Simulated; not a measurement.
Coulomb parameter of the 5f shell of the plutonium ion Pu3+ in the model configuration [Rn] 5f4 7s1, as a second difference U = [E(n + 1) + E(n - 1) - 2 E(n)] / (1)^2 with all orbitals relaxed. "Bare": the charge of the atom changes with n. "Screened": the 7s shell takes up the change at fixed total charge, which measures U(5f,5f) + U(7s,7s) - 2 U(5f,7s). All-electron calculation, scalar-relativistic Kohn-Sham, PBEsol, spin-unpolarised, spherical densities, point nucleus. Program: a radial shooting solver on a logarithmic mesh with Libxc functionals.

| case | configuration | E - E(n) (eV) |
|---|---|---|
| start | [Rn] 5f4 7s1 | 0.000 |
| bare +1 | [Rn] 5f5 7s1 | -27.118 |
| bare -1 | [Rn] 5f3 7s1 | 41.790 |
| screened +1 | [Rn] 5f5 | -7.827 |
| screened -1 | [Rn] 5f3 7s2 | 11.846 |

U(bare) = 14.672 eV, U(screened by 7s) = 4.019 eV, against the Slater integral F0(5f,5f) = 19.988 eV with frozen orbitals.

Cost: 5 timed runs behind this took 0.16 s of wall time each, on one thread (processor not recorded).
